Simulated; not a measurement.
Values are calculated unless marked as measured or tabulated.
Q: Ionisation of the berkelium ion Bk2+, [Rn] 5f9, to Bk3+, [Rn] 5f8, under several functionals. Dirac Kohn-Sham, spin-unpolarised, spherical densities, finite nucleus; open shells fill j = l - 1/2 first; a radial shooting solver on a logarithmic mesh with Libxc functionals. The NIST Atomic Spectra Database gives 21.6 eV (semi-empirical). Rank these functionals by the error of their Delta-SCF ionisation energy: OLYP; LDA (Slater exchange, Perdew-Zunger correlation); SOGGA; exchange-only LDA; LDA (Slater exchange, Perdew-Wang correlation).

A: From best to worst: exchange-only LDA 22.066 eV (+0.466); SOGGA 23.349 eV (+1.749); OLYP 23.616 eV (+2.016); LDA (Slater exchange, Perdew-Zunger correlation) 23.674 eV (+2.074); LDA (Slater exchange, Perdew-Wang correlation) 23.678 eV (+2.078). Spin polarisation and multiplet splitting are left out, so open shells lie too high by an amount that depends on their filling.

Beside tabulated values, note that spin-unpolarised runs miss the spin-polarisation part of the exchange energy of open shells.

Run times: 10 timed runs behind this needed 0.1 to 0.12 s of wall time each (median 0.11 s), on one thread (processor not recorded).
